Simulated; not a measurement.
`CN(C)[NH][Ga]([CH3])[CH3]` and `[CH3][Ga]([CH3])[NH2]` differ in one atom or group.

PBE0-D4/def2-TZVP geometries, multiplicity 1. Each molecule was computed in one conformer, which needn't be the lowest.

Scalar relativity is left out up to krypton.

| property | `CN(C)[NH][Ga]([CH3])[CH3]` |
| --- | --- |
| size of the dipole moment (B3LYP/def2-TZVPP) / D | 0.62 |
| HOMO–LUMO gap (ωB97M-V/def2-TZVPP) / eV | 10.27 |
| HOMO energy (PBE/def2-TZVPP) / eV | -4.89 |
| LUMO energy (PBE0/def2-TZVPP) / eV | 0.10 |
| LUMO energy (PBE/def2-TZVPP) / eV | -0.71 |
| size of the dipole moment (ωB97M-V/def2-TZVPP) / D | 0.62 |

Q: What does the change do to each property? (Estimate.)

A: Computed: 
```json
{"property": "size of the dipole moment (B3LYP/def2-TZVPP) / D", "`[CH3][Ga]([CH3])[NH2]`": "0.31", "shift": "-0.31"}
{"property": "HOMO–LUMO gap (ωB97M-V/def2-TZVPP) / eV", "`[CH3][Ga]([CH3])[NH2]`": "11.27", "shift": "1.00"}
{"property": "HOMO energy (PBE/def2-TZVPP) / eV", "`[CH3][Ga]([CH3])[NH2]`": "-5.65", "shift": "-0.76"}
{"property": "LUMO energy (PBE0/def2-TZVPP) / eV", "`[CH3][Ga]([CH3])[NH2]`": "0.21", "shift": "0.11"}
{"property": "LUMO energy (PBE/def2-TZVPP) / eV", "`[CH3][Ga]([CH3])[NH2]`": "-0.59", "shift": "0.12"}
{"property": "size of the dipole moment (ωB97M-V/def2-TZVPP) / D", "`[CH3][Ga]([CH3])[NH2]`": "0.28", "shift": "-0.34"}
```

With PBE0 the HOMO falls by 0.78 eV and the LUMO rises by 0.11 eV, so the gap widens by about 0.89 eV. PBE moves the HOMO by -0.76 eV and ωB97M-V by -0.85 eV. Dipoles are sizes alone; their direction can turn.

B3LYP here is the variant with VWN-RPA as its local correlation; programs differ in this.

Positive LUMOs are unbound, so they and the gaps depend on the basis.

Wall times of runs on species here (12 to 20 atoms): PBE0-D4/def2-TZVPP single point (2 runs), 2.4 to 3.1 s each on 2 to 4 threads, plus one NVIDIA H100 GPU for one of the runs; PBE0-D4/def2-TZVP vibrational analysis, 3 min on 4 threads. The processor wasn't recorded. Some GPUs were shared with other jobs. The program was a development build.
